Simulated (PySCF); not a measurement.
Ti(OMe)(H)3 (CH6OTi), SMILES [TiH3][O]C, multiplicity 1. Heavy atoms are numbered as in [TiH3:1][O:2][CH3:3]. Hydrogens are named by the atom that carries them.

Geometry optimised at PBE-D3(BJ)/def2-SVP. The spin state was assumed, not searched.

Method: PBE/def2-TZVPD run with PySCF.

Mulliken values depend strongly on the basis, most of all with diffuse functions as here. ESP charges are fitted to the potential on shells at 1.4 to 2.0 van der Waals radii. Atomic charges (e), one atom of each kind:

| atom | meta-Löwdin | IAO | Mulliken | ESP fit |
|---|---|---|---|---|
| Ti1 (TiH3) | 0.95 | ? | 0.30 | 0.99 |
| O2 | -0.42 | -0.40 | -0.43 | -0.25 |
| C3 (CH3) | -0.13 | -0.21 | -0.39 | -0.42 |
| H on C3 | 0.13 | ? | 0.21 | 0.18 |
| H on Ti1 | -0.27 | ? | -0.04 | -0.29 |

Fill in the missing entries. (The exact figures need the calculation; the answer reports its results.)


- Ti1 (TiH3), IAO: 1.06
- H on C3, IAO: 0.16
- H on Ti1, IAO: -0.31
